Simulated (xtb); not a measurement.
xtb input:

```bash
xtb mol.xyz --gfn 2 --sp --chrg -1 --uhf 0
```
mol.xyz:
```
6

Si     0.00000000    -0.00000000    -0.00000000
H     -0.01759518    -0.02301502     1.61556330
H      0.01759518     0.02301502    -1.61556330
H      1.53014524     0.00631692     0.01675488
H     -0.77074903     1.32193119     0.01043772
H     -0.75939621    -1.32824811    -0.02719260
```

**Question.** Predict the final energy.

**Answer.** -4.42126 Eh (GFN2-xTB).
